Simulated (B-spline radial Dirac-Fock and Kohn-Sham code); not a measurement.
# How the binding energies of Rf add up

System: neutral rutherfordium in the configuration [Rn] 5f14 6d2 7s1 7p1 (not the ground configuration); nuclear rms radius 5.9532 fm (A = 267).

The computed values come from a radial finite-basis atomic code: Dirac-Fock energy differences between relaxed states, corrected for Breit and QED terms. Correlation and solid-state effects are left out. Energies are counted from the vacuum level. Subshells whose hole state is unreliable or did not converge are left out.

All terms are in eV, carry their sign (relaxation lowers the binding energy) and add up to the binding energy; ⟨r⟩ is the mean radius of the orbital in the initial state.

```
  subshell  −ε (Koopmans)  relaxation    Gaunt  retardation      QED  binding energy  ⟨r⟩ (bohr)
    K (1s)       158072.5     -122.00  -825.04        80.38  -399.78        156806.0       0.011
   L1 (2s)        31228.9      -74.32  -108.08         8.90   -72.06         30983.4       0.046
L2 (2p1/2)        30236.1      -81.29  -179.74        14.85   -10.75         29979.2       0.037
L3 (2p3/2)        23038.3      -72.07  -104.87        26.92   -10.42         22877.9       0.049
   M1 (3s)         8280.7      -44.63   -22.78         2.02   -16.75          8198.6       0.121
M2 (3p1/2)         7822.0      -46.64   -37.10         2.39    -3.02          7737.6       0.113
M3 (3p3/2)         6097.4      -41.53   -21.05         5.70    -2.99          6037.5       0.134
M4 (3d3/2)         5394.3      -45.80   -16.26         1.69     1.01          5334.9       0.115
M5 (3d5/2)         5075.9      -44.25   -11.54         1.84     0.28          5022.3       0.121
   N1 (4s)         2309.6      -23.88    -5.68         0.51    -4.65          2275.9       0.261
N2 (4p1/2)         2092.8      -24.22    -9.30         0.56    -0.74          2059.1       0.258
N3 (4p3/2)         1611.4      -21.49    -4.72         1.45    -0.76          1585.8       0.297
N4 (4d3/2)         1273.2      -22.07    -2.97         0.25     0.30          1248.8       0.290
N5 (4d5/2)         1189.5      -21.33    -1.79         0.31     0.12          1166.8       0.301
N6 (4f5/2)          744.5      -22.69    -0.26        -0.11     0.32           721.8       0.282
N7 (4f7/2)          721.0      -22.29     0.29        -0.10     0.23           699.1       0.287
   O1 (5s)          567.4      -11.93    -1.39         0.12    -1.27           552.9       0.530
O2 (5p1/2)          473.8      -11.58    -2.23         0.11    -0.17           459.9       0.544
O3 (5p3/2)          346.2       -9.85    -0.99         0.35    -0.17           335.5       0.624
O4 (5d3/2)          208.0       -8.98    -0.43         0.03     0.09           198.7       0.677
O5 (5d5/2)          188.8       -8.50    -0.17         0.04     0.05           180.2       0.704
O6 (5f5/2)          30.84       -6.29     0.15        -0.04     0.06           24.72       0.917
O7 (5f7/2)          27.61       -6.02     0.22        -0.04     0.05           21.82       0.946
P2 (6p1/2)          60.85       -3.64    -0.35         0.01    -0.02           56.85       1.266
P3 (6p3/2)          38.18       -2.67    -0.10         0.05    -0.01           35.44       1.536
 P4,5 (6d)           6.95       -1.08     0.01         0.00     0.01            5.89       2.664
   Q1 (7s)           9.30       -0.54    -0.01         0.00    -0.03            8.71       3.339
 Q2,3 (7p)           3.62       -0.09    -0.01         0.00     0.00            3.53       5.744
```

For the deepest level, K (1s), the Breit terms make up -0.475 % of the binding energy, QED -0.255 % and orbital relaxation -0.078 %.

Spin-orbit splittings: 2p 7101.3 eV, 3p 1700.1 eV, 3d 312.7 eV, 4p 473.2 eV, 4d 81.96 eV, 4f 22.65 eV, 5p 124.4 eV, 5d 18.51 eV.
